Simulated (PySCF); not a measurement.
Relaxed structures of CH$_{3}$NSSi, singlet (PBE0-D4/def2-TZVP; forces vanish, vibrations not checked; lower isomers may exist, and structures with a doubtful reference or unclear bonds are left out; Å). PySCF 2.14 with density fitting (its default auxiliary sets; JK sets also for MP2 and CCSD(T)); basis: def2-TZVPP; cores frozen in the correlated methods.

Question: Rank them by CCSD(T) energy, lowest first, and give each one's height above the lowest. Links in brackets join atoms within 1.22 times the sum of their covalent radii (1.1 for two metals). (Judge from chemistry; the value comes from the calculation.)
A.
CH₃NSSi ([CH][N][SiH2][S])
```
7
angstrom
N 0.6050 0.0453 1.0946
C 0.7827 0.4403 2.1489
Si -0.1641 -0.5186 -0.6432
S -2.0896 -0.1223 -0.5427
H 0.4059 -1.8908 -0.5392
H 0.8090 0.2928 -1.4264
H 0.9200 0.8177 3.1413
```
B.
CH₃NSSi ([NH][C][SiH][SH])
```
7
angstrom
N -0.3824 -1.7300 1.5344
C 0.0224 -0.9107 0.7856
Si 0.7034 0.5506 -0.1033
S -1.0734 1.2915 -1.0962
H 1.5003 -0.2261 -1.1070
H -0.4376 -1.8585 2.5333
H -1.3044 0.2657 -1.9330
```
C.
CH₃NSSi ([S][C]1[NH][SiH2]1)
```
7
angstrom
N -0.5040 0.0975 -0.7207
C -0.4837 -0.8423 0.2426
Si 0.6978 0.5688 0.4311
S -1.2543 -2.2194 0.5745
H 2.1112 0.5050 -0.0024
H 0.4099 1.7605 1.2597
H -1.0861 0.1403 -1.5474
```
D.
CH₃NSSi ([N][C][SiH2][SH])
```
7
angstrom
N -0.7470 -2.1635 1.2700
C -0.2736 -1.1974 0.8575
Si 0.4820 0.3408 0.1590
S -0.9336 1.4251 -0.9862
H 1.6497 -0.1048 -0.6310
H 0.8681 1.2051 1.2923
H -1.0292 0.4852 -1.9430
```

Answer: Computed: D (0.000 eV), A (1.128 eV), C (1.832 eV), B (2.066 eV). Heights count from the lowest.

T1 diagnostic: at most 0.021. The restricted Hartree–Fock reference is unstable towards an unrestricted one at one or more of these structures.

For scale, one of the runs: CCSD(T)/def2-TZVPP, 188 basis functions, launched by `OMP_NUM_THREADS=2 python run.py`. Hardware: 2 CPU threads of a Oxide Virtual Turin-like, shared host. Wall time 7.8 min; peak host memory 1.9 GiB.
